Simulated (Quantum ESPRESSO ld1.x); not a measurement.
Values are calculated unless marked as measured or tabulated.
All-electron atom: Po83+ in 1s1. Level of theory: Dirac Kohn-Sham, BLYP, spin-unpolarised, spherical densities, point nucleus (ld1.x of Quantum ESPRESSO 7.5).

Normalised radial functions P(r) = r R(r) (large component), r in bohr:

r           1s1/2
0.0008632  2.0902
0.0009277  2.2006
0.001005   2.3289
0.00108    2.4497
0.001161   2.5755
0.001247   2.7064
0.00134    2.8424
0.001452   2.9995
0.00156    3.1462
0.001677   3.2978
0.001802   3.4542
0.001952   3.6333
0.002098   3.7991
0.002255   3.9688
0.002423   4.1420
0.002604   4.3182
0.002821   4.5168
0.003031   4.6973
0.003257   4.8785
0.003501   5.0595
0.003792   5.2591
0.004075   5.4359
0.00438    5.6088
0.004706   5.7762
0.005058   5.9364
0.005479   6.1037
0.005888   6.2427
0.006328   6.3685
0.0068     6.4790
0.007366   6.5811
0.007916   6.6519
0.008507   6.7003
0.009143   6.7241
0.009825   6.7213
0.01064    6.6845
0.01144    6.6192
0.01229    6.5220
0.01321    6.3920
0.01431    6.2085
0.01538    6.0085
0.01653    5.7761
0.01776    5.5130
0.01909    5.2214
0.02068    4.8677
0.02222    4.5269
0.02388    4.1696
0.02566    3.8008
0.0278     3.3845
0.02987    3.0104
0.0321     2.6432
0.0345     2.2886
0.03707    1.9521
0.04016    1.6052
0.04316    1.3216
0.04638    1.0679
0.04985    0.8456
0.054      0.6361
0.05803    0.4803
0.06236    0.3537

1s1/2: eigenvalue -106461 eV, 0 radial nodes, <r> = 0.0154 bohr, 90 % of the charge inside 0.0282 bohr.

Time and hardware: the calculation behind this took 0.73 s of wall time on one thread (processor not recorded).
